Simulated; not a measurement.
Task: Valence configurations of Ac I (all share [Rn]). Calculated with a radial shooting solver on a logarithmic mesh with Libxc functionals: Dirac Kohn-Sham, PBE, spin-unpolarised, spherical densities, finite nucleus; open shells are shared between the two j in proportion to 2j + 1; Fermi nuclear charge, rms radius 5.6697 fm. Order these by energy: 6d1.5 7s1.5; 5f1 6d1.5 7s0.5; 6d1 7s1 7p1; 7s2 7p1; 6d0.5 7s1 7p1.5; 6d0.5 7s2 7p0.5; 6d1 7s2; 6d1 7s1.5 7p0.5.

Result: From the lowest, in eV above it: 6d1 7s2 0.000; 6d0.5 7s2 7p0.5 0.591; 6d1.5 7s1.5 0.858; 7s2 7p1 1.354; 6d1 7s1.5 7p0.5 1.371; 6d1 7s1 7p1 2.781; 6d0.5 7s1 7p1.5 3.540; 5f1 6d1.5 7s0.5 5.167. NIST lists [Rn] 6d1 7s2 as the ground configuration; this level of theory agrees among the configurations tried. The energies are those of spherical spin-averaged densities, not of single terms. No valid solution was reached for [Rn] 5f1 7s2; [Rn] 5f1 7s1 7p1.

Time and hardware: 10 timed runs behind this (2 unconverged or failed) lasted 0.25 to 2.5 s of wall time each (median 0.27 s), on one thread (processor not recorded).
